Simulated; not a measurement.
Gas-phase electronic energies from the program, PBE0-D4/def2-TZVP geometries. CCSD(T)/CBS is the MP2 limit (def2-TZVPP, def2-QZVPP) plus CCSD(T) − MP2 in def2-TZVPP, frozen cores. This one scheme is used for every species. DFT in def2-TZVPP. B3LYP here is the variant with VWN-RPA as its local correlation; programs differ in this. HSE06 is defined as in plane-wave codes. One conformer a species, not always the lowest.

`F[SiH]([SiH3])P` + `N=CF` → `F/C=N/P` + `F[SiH2][SiH3]`  (cleavage of the P–Si bond)

```
             level  ΔE (kJ/mol)  difference from CCSD(T)/CBS
        r2SCANh-D4         59.0                          3.9
        r2SCAN0-D4         58.5                          3.4
            B2PLYP         47.7                         -7.4
             B3LYP         47.0                         -8.1
           r2SCANh         58.1                          3.0
             HSE06         58.9                          3.8
RPA@PBE/def2-TZVPP         46.0                         -9.1
       HF/def2-SVP         43.7                        -11.4
CCSD(T)/def2-TZVPP         52.6                         -2.5
     HF/def2-QZVPP         34.0                        -21.1
       CCSD(T)/CBS         55.1                            0
```

Largest T1 diagnostic among the species: 0.014.

In def2-TZVPP, CCSD(T) changes the Hartree–Fock value by +17.5 kJ/mol (the triples alone add +1.7 kJ/mol) and MP2 changes it by +15.4 kJ/mol. The D4 term adds +4.8 kJ/mol with B3LYP and +2.8 kJ/mol with PBE0; it sums over pairs of atoms, weighted by their polarisabilities, and B3LYP, whose exchange is more repulsive, gets the larger term.

CCSD(T)/CBS has its own doubt, a few kJ/mol and more with outer-core shells, so smaller differences from it don't rank the levels.

Wall-clock times of runs on species here (5 to 10 atoms): CCSD(T)/def2-SVP single point (4 runs), 0.4 to 3.7 s each; r2SCAN0-D4/def2-TZVPP single point (4 runs), 1.4 to 7.5 s each; r2SCANh-D4/def2-TZVPP single point (4 runs), 1.4 to 7.5 s each; MP2/def2-QZVPP single point (3 runs), 8.5 to 25 s each; CCSD(T)/def2-TZVPP single point (4 runs), 5.5 s to 7.1 min each; CCSD(T)/def2-QZVPP single point, 5.7 min. They ran on 2 threads of Arm Neoverse V2 or Intel Xeon Platinum 8581C (where recorded). Some hosts were shared with other jobs. The program was a development build.
